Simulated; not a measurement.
A set of 12 reactions (isomerisation), with CCSD(T)/CBS values in kJ/mol:

```tsv
reaction	ΔE
`FB([SiH3])C[SiH3]` → `B[SiH2][SiH](C)F`	24.7
`OC1(F)[SiH2][SiH2]1` → `FC1O[SiH2][SiH2]1`	-183.9
`O[SiH2][SiH](O)[SiH3]` → `[SiH3]O[SiH2]O[SiH3]`	-248.2
`C1C[SiH2][SiH2]O1` → `C=C[SiH2][SiH2]O`	19.4
`CO[Si](N)(F)F` → `OC(F)(F)N[SiH3]`	526.2
`C#C[SiH](C)Cl` → `[SiH3]C1=CC1Cl`	274.0
`CC1C=NCO1` → `COCCC#N`	16.3
`N#C[S][GeH3]` → `S=[C]1[NH][GeH2]1`	126.6
`CCCCC(C)(C)C` → `CCCC(CC)CC`	14.1
`C=C1C[Se]1` → `C=C=C[SeH]`	42.9
`OC1=C[SiH]1S` → `[SiH3]OC1=CS1`	107.4
`CC#C[O][GeH3]` → `CO[C]1=[CH][GeH2]1`	85.0
```

Program: an electronic-structure code. Geometries: PBE0-D4/def2-TZVP. ΔE: electronic, gas phase. CCSD(T)/CBS is the MP2 limit (def2-TZVPP, def2-QZVPP) plus CCSD(T) − MP2 in def2-TZVPP, frozen cores. DFT in def2-TZVPP. B3LYP here is the variant with VWN-RPA as its local correlation; programs differ in this. For Ge, Se outer-core shells are correlated without core-valence functions, which leaves a few kJ/mol of doubt a bond. Scalar relativity is left out up to krypton. One conformer a species, not always the lowest.

Give the mean, mean absolute and largest difference (level minus CCSD(T)/CBS, kJ/mol) for: PBE-D4, r2SCAN-D4, ωB97X-V, PBE, r2SCAN, B3LYP, HF/def2-TZVPP, MP2/def2-TZVPP, SCS-MP2/def2-TZVPP, CCSD/def2-TZVPP, SCS-MP2/def2-QZVPP, HF/CBS(def2), MP2/CBS(def2), CCSD/CBS(def2). (Estimate.)

Computed: 
| level | mean | mean absolute | largest |
| --- | --- | --- | --- |
| PBE-D4 | -1.9 | 22.3 | 57.5 |
| r2SCAN-D4 | -1.2 | 11.6 | -25.7 |
| ωB97X-V | -1.4 | 9.6 | -35.6 |
| PBE | -2.5 | 21.6 | 56.9 |
| r2SCAN | -1.3 | 11.5 | -25.7 |
| B3LYP | -4.8 | 8.8 | -18.4 |
| HF/def2-TZVPP | -3.7 | 22.2 | -57.4 |
| MP2/def2-TZVPP | 1.3 | 7.2 | -15.1 |
| SCS-MP2/def2-TZVPP | -1.2 | 9.6 | -24.7 |
| CCSD/def2-TZVPP | 0.0 | 6.5 | 20.2 |
| SCS-MP2/def2-QZVPP | -0.7 | 9.6 | -25.6 |
| HF/CBS(def2) | -4.1 | 23.3 | -64.1 |
| MP2/CBS(def2) | 2.0 | 6.9 | 18.5 |
| CCSD/CBS(def2) | 0.6 | 4.2 | 10.2 |

The largest T1 diagnostic in the set is 0.017, for `S=[C]1[NH][GeH2]1` (customary mark 0.02).

CCSD(T)/CBS is a level of theory with its own doubt, and the functionals carry their triple-zeta basis error, so these figures describe this set and don't rank the functionals.

Wall times of runs on species here (7 to 26 atoms): PBE-D4/def2-TZVPP single point (24 runs), 0.9 to 16 s each on 2 to 6 threads, plus one NVIDIA H100 GPU for 2 of the runs; r2SCAN-D4/def2-TZVPP single point (24 runs), 1.4 to 16 s each on 2 to 6 threads, plus one NVIDIA H100 GPU for 2 of the runs; PBE0-D4/def2-TZVP relaxation (24 runs), 7 s to 3 min each on 2 to 6 threads, plus one NVIDIA H100 GPU for 2 of the runs; PBE0-D4/def2-TZVP vibrational analysis (12 runs), 95 s to 4.6 min each on 2 to 4 threads. They ran on various AMD EPYC, Arm Neoverse and Intel Xeon processors (where recorded). Some hosts and some GPUs were shared with other jobs. The program was a development build.
